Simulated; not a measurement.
The gradient vanishes at this geometry of SiCH2.

```xyz
4

Si     0.0000     0.0000    -1.5915
C      0.0000     0.0001     0.1243
H      0.9134     0.0000     0.7336
H     -0.9134     0.0000     0.7336
```
Charge 0, spin multiplicity 1.

Task: Minimum or saddle, according to PBE/def2-TZVP, restricted?

Result: Minimum. Modes (cm⁻¹): 283, 668, 931, 1282, 3025, 3097.
